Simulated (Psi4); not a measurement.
Psi4 was given this input:
```
memory 2 GB

molecule mol {
0 1
  C     1.706220   -0.155114    0.362345
  N     0.295192   -0.138395    0.088321
  C    -0.407191   -1.389949    0.241388
  C    -0.368241    0.965255   -0.292289
  O    -1.550538    1.024631   -0.532317
  H     2.125077    0.838410    0.214274
  H     1.889915   -0.466014    1.394674
  H     2.215319   -0.856477   -0.304749
  H    -1.454281   -1.215740    0.000866
  H     0.002693   -2.143255   -0.435192
  H    -0.323563   -1.751770    1.268680
  H     0.298071    1.845407   -0.366930
}

set basis 3-21g
set reference rks

energy('pbe0')
print_variables()
```

### Question
What is the computed total energy (PBE0/3-21G (Psi4))?

### Answer
-246.8554 Eh

### Question
Estimate the dipole moment that PBE0/3-21G returns for this input.

### Answer
3.78 D

### Question
Estimate the number of basis functions that PBE0/3-21G returns for this input.

### Answer
59

### Question
What nuclear repulsion energy does PBE0/3-21G give?

### Answer
182.9699 Eh
